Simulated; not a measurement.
Ionisation ladder of radon, from Rn22+ to Rn43+. Each ion is in the ground configuration listed by NIST, and IE = E(next ion) - E(this ion). All-electron calculation, Dirac Kohn-Sham, BLYP, spin-unpolarised, spherical densities, finite nucleus; open shells fill j = l - 1/2 first; Fermi nuclear charge, rms radius 5.6915 fm. Program: a radial shooting solver on a logarithmic mesh with Libxc functionals.

Rn22+: configuration [Kr] 4d10 4f14 5s2 5p2; E (hartree) -23427.3872; IE, Delta-SCF (eV) 633.72; -e(HOMO) (eV) 618.27; HOMO 5p1/2; <r> HOMO (bohr) 0.735; IE, NIST (eV) 640; kind theory; error (eV) -6.3
Rn23+: configuration [Kr] 4d10 4f14 5s2 5p1; E (hartree) -23404.0984; IE, Delta-SCF (eV) 664.79; -e(HOMO) (eV) 649.21; HOMO 5p1/2; <r> HOMO (bohr) 0.728; IE, NIST (eV) 680; kind theory; error (eV) -15.2
Rn24+: configuration [Kr] 4d10 4f14 5s2; E (hartree) -23379.6678; IE, Delta-SCF (eV) 751.29; -e(HOMO) (eV) 735.15; HOMO 5s1/2; <r> HOMO (bohr) 0.703; IE, NIST (eV) 760; kind theory; error (eV) -8.7
Rn25+: configuration [Kr] 4d10 4f14 5s1; E (hartree) -23352.0585; IE, Delta-SCF (eV) 783.77; -e(HOMO) (eV) 767.46; HOMO 5s1/2; <r> HOMO (bohr) 0.698; IE, NIST (eV) 800; kind theory; error (eV) -16.2
Rn26+: configuration [Kr] 4d10 4f14; E (hartree) -23323.2554; IE, Delta-SCF (eV) 899.01; -e(HOMO) (eV) 872.02; HOMO 4f7/2; <r> HOMO (bohr) 0.389; IE, NIST (eV) 850; kind theory; error (eV) +49.0
Rn27+: configuration [Kr] 4d10 4f13; E (hartree) -23290.2173; IE, Delta-SCF (eV) 953.78; -e(HOMO) (eV) 926.20; HOMO 4f7/2; <r> HOMO (bohr) 0.384; IE, NIST (eV) 920; kind theory; error (eV) +33.8
Rn28+: configuration [Kr] 4d10 4f12; E (hartree) -23255.1667; IE, Delta-SCF (eV) 1009.7; -e(HOMO) (eV) 981.54; HOMO 4f7/2; <r> HOMO (bohr) 0.379; IE, NIST (eV) 980; kind theory; error (eV) +29.7
Rn29+: configuration [Kr] 4d10 4f11; E (hartree) -23218.0612; IE, Delta-SCF (eV) 1066.7; -e(HOMO) (eV) 1038.0; HOMO 4f7/2; <r> HOMO (bohr) 0.374; IE, NIST (eV) 1050; kind theory; error (eV) +16.7
Rn30+: configuration [Kr] 4d10 4f10; E (hartree) -23178.8589; IE, Delta-SCF (eV) 1124.9; -e(HOMO) (eV) 1095.7; HOMO 4f7/2; <r> HOMO (bohr) 0.370; IE, NIST (eV) 1110; kind theory; error (eV) +14.9
Rn31+: configuration [Kr] 4d10 4f9; E (hartree) -23137.5186; IE, Delta-SCF (eV) 1184.2; -e(HOMO) (eV) 1154.4; HOMO 4f7/2; <r> HOMO (bohr) 0.365; IE, NIST (eV) 1180; kind theory; error (eV) +4.2
Rn32+: configuration [Kr] 4d10 4f8; E (hartree) -23093.9997; IE, Delta-SCF (eV) 1244.6; -e(HOMO) (eV) 1214.2; HOMO 4f7/2; <r> HOMO (bohr) 0.361; IE, NIST (eV) 1250; kind theory; error (eV) -5.4
Rn33+: configuration [Kr] 4d10 4f7; E (hartree) -23048.2620; IE, Delta-SCF (eV) 1306.0; -e(HOMO) (eV) 1275.1; HOMO 4f7/2; <r> HOMO (bohr) 0.357; IE, NIST (eV) 1310; kind theory; error (eV) -4.0
Rn34+: configuration [Kr] 4d10 4f6; E (hartree) -23000.2656; IE, Delta-SCF (eV) 1378.4; -e(HOMO) (eV) 1346.7; HOMO 4f5/2; <r> HOMO (bohr) 0.349; IE, NIST (eV) 1390; kind theory; error (eV) -11.6
Rn35+: configuration [Kr] 4d10 4f5; E (hartree) -22949.6090; IE, Delta-SCF (eV) 1442.6; -e(HOMO) (eV) 1410.3; HOMO 4f5/2; <r> HOMO (bohr) 0.345; IE, NIST (eV) 1460; kind theory; error (eV) -17.4
Rn36+: configuration [Kr] 4d10 4f4; E (hartree) -22896.5960; IE, Delta-SCF (eV) 1507.7; -e(HOMO) (eV) 1475.0; HOMO 4f5/2; <r> HOMO (bohr) 0.341; IE, NIST (eV) 1520; kind theory; error (eV) -12.3
Rn37+: configuration [Kr] 4d10 4f3; E (hartree) -22841.1877; IE, Delta-SCF (eV) 1574.0; -e(HOMO) (eV) 1540.7; HOMO 4f5/2; <r> HOMO (bohr) 0.338; IE, NIST (eV) 1590; kind theory; error (eV) -16.0
Rn38+: configuration [Kr] 4d10 4f2; E (hartree) -22783.3454; IE, Delta-SCF (eV) 1641.2; -e(HOMO) (eV) 1607.4; HOMO 4f5/2; <r> HOMO (bohr) 0.334; IE, NIST (eV) 1660; kind theory; error (eV) -18.8
Rn39+: configuration [Kr] 4d10 4f1; E (hartree) -22723.0311; IE, Delta-SCF (eV) 1709.5; -e(HOMO) (eV) 1675.2; HOMO 4f5/2; <r> HOMO (bohr) 0.331; IE, NIST (eV) 1720; kind theory; error (eV) -10.5
Rn40+: configuration [Kr] 4d10; E (hartree) -22660.2068; IE, Delta-SCF (eV) 2033.5; -e(HOMO) (eV) 2001.5; HOMO 4d5/2; <r> HOMO (bohr) 0.356; IE, NIST (eV) 2033; kind theory; error (eV) +0.5
Rn41+: configuration [Kr] 4d9; E (hartree) -22585.4786; IE, Delta-SCF (eV) 2097.7; -e(HOMO) (eV) 2065.5; HOMO 4d5/2; <r> HOMO (bohr) 0.353; IE, NIST (eV) 2094; kind theory; error (eV) +3.7
Rn42+: configuration [Kr] 4d8; E (hartree) -22508.3897; IE, Delta-SCF (eV) 2162.5; -e(HOMO) (eV) 2130.0; HOMO 4d5/2; <r> HOMO (bohr) 0.351; IE, NIST (eV) 2158; kind theory; error (eV) +4.5
Rn43+: configuration [Kr] 4d7; E (hartree) -22428.9186; IE, Delta-SCF (eV) 2227.9; -e(HOMO) (eV) 2195.1; HOMO 4d5/2; <r> HOMO (bohr) 0.349; IE, NIST (eV) 2227; kind theory; error (eV) +0.9

Reference values: NIST Atomic Spectra Database (exp. = measured, semi-emp. = semi-empirical, theory = theoretical value adopted there). The ionisation energy per charge of the ion left behind rises most, in proportion, at Rn40+ ([Kr] 4d10), from 42.738 to 49.597 eV. Spin polarisation and multiplet splitting are left out, so open shells lie too high by an amount that depends on their filling.

Beside tabulated values, note that spin-unpolarised runs miss the spin-polarisation part of the exchange energy of open shells.

Timing: 23 timed runs behind this needed 0.09 to 0.13 s of wall time each (median 0.1 s), on one thread (processor not recorded).
